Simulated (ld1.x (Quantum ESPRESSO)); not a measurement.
# Pseudopotential generation for holmium (Ho): ultrasoft, PBE, scalar-relativistic.

holmium, ultrasoft, made with ld1.x (Quantum ESPRESSO) 7.5 (PBE, scalar-relativistic). Core [Xe], reference 4f11 5d0 6s2 6p0. Waves: 6s (bound): rcut 2.45, rcutus 3.00 bohr; 6s channel at 1.5 Ry: rcut 2.45, rcutus 3.00 bohr; 6p (bound, empty): rcut 3.75, rcutus 4.70 bohr; 6p channel at 0.3 Ry: rcut 3.75, rcutus 4.70 bohr; 5d (bound, empty): rcut 3.10, rcutus 3.75 bohr; 5d channel at 0.45 Ry: rcut 3.10, rcutus 3.75 bohr; 4f (bound): rcut 0.80, rcutus 0.85 bohr; 4f channel at 1.05 Ry: rcut 0.80, rcutus 0.85 bohr. Local part: all-electron potential smoothed inside 0.65 bohr (lloc = -1). Core correction: a·sin(br)/r model core inside 0.70 bohr. Augmentation charge: built from norm-conserving waves at rcut, not smoothed further.

Problem. Does this generation succeed?

Solution. No. ld1.x (Quantum ESPRESSO) 7.5 stopped with "run_pseudo: Errors in PS-KS equation": the pseudo-atom solver did not find the valence states with the expected number of nodes, which is the usual sign of a ghost state. Before that it printed "Warning: n=1, l=0 expected 0 nodes, found 1".

Cost: the calculation behind this lasted 1.3 s of wall time on one thread (processor not recorded).
